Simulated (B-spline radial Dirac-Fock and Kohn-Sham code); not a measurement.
# X-ray lines that fill the K vacancy in Fm

System: the free fermium atom, configuration [Rn] 5f12 7s2.

The run's input, task.json:

```json
{"items": [{
  "Z": 100,
  "q": 0,
  "cfg": [[1, 0, 2], [2, 0, 2], [2, 1, 6], [3, 0, 2], [3, 1, 6], [3, 2, 10], [4, 0, 2], [4, 1, 6], [4, 2, 10], [4, 3, 14], [5, 0, 2], [5, 1, 6], [5, 2, 10], [5, 3, 12], [6, 0, 2], [6, 1, 6], [7, 0, 2]],
  "A": 257,
  "rrms": 5.8852,
  "do": ["binding", "quiet", "decay"],
  "holes": ["K", "L1", "L2", "L3", "M1", "M2", "M3", "M4", "M5", "N1", "N2", "N3", "N4", "N5", "N6", "N7"]
}]}
```

Run with: `python xray_run.py task.json out`

These are calculated numbers from a radial finite-basis atomic code; the model is independent-particle radiative and Coulomb Auger rates from relativistic LDA hole-state orbitals, with Dirac-Fock energies.

```
        line  multipole  energy (eV)  width (meV)  share (%)  tabulated share (%)
        K-L1         M1     114334.8          277      0.219                    –
  Kα2 (K-L2)         E1     115278.2        38500       30.5                 30.4
  Kα1 (K-L3)         E1     121052.9        59100       46.7                 47.0
        K-M1         M1     134704.5         89.5     0.0708                    –
  Kβ3 (K-M2)         E1     135134.2         6830       5.39                 5.64
  Kβ1 (K-M3)         E1     136504.2        13700       10.9                 11.1
Kβ5'' (K-M4)         E2     137164.8          290      0.229                    –
 Kβ5' (K-M5)         E2     137425.1          313      0.248                    –
        K-N1         M1     139960.7         27.0     0.0213                    –
Kβ2'' (K-N2)         E1     140160.2         1750       1.38                 1.47
 Kβ2' (K-N3)         E1     140535.1         3710       2.93                 3.08
        K-N4         E2     140847.9         90.6     0.0716                    –
        K-N5         E2     140914.5         98.7     0.0780                    –
        K-O2         E1     141545.9          456      0.360                    –
        K-O3         E1     141641.1          962      0.760                    –
        K-O4         E2     141765.1         21.1     0.0167                    –
        K-O5         E2     141779.4         22.7     0.0179                    –
        K-P2         E1     141882.1         77.1     0.0610                    –
        K-P3         E1     141897.4          140      0.111                    –
```

The listed lines hold 100.0 % of the radiative rate. The radiative width is 127 eV in the length form and 130 eV in the velocity form; the two differ because the transition energies are not eigenvalue differences of the potential that gave the orbitals. Kα2/Kα1 is 0.652 and Kβ/Kα is 0.293; a single-potential model such as this gives Kβ/Kα some per cent low, since it omits exchange and overlap corrections. Tabulated shares: Scofield radiative rates as tabulated in xraylib 4.2.
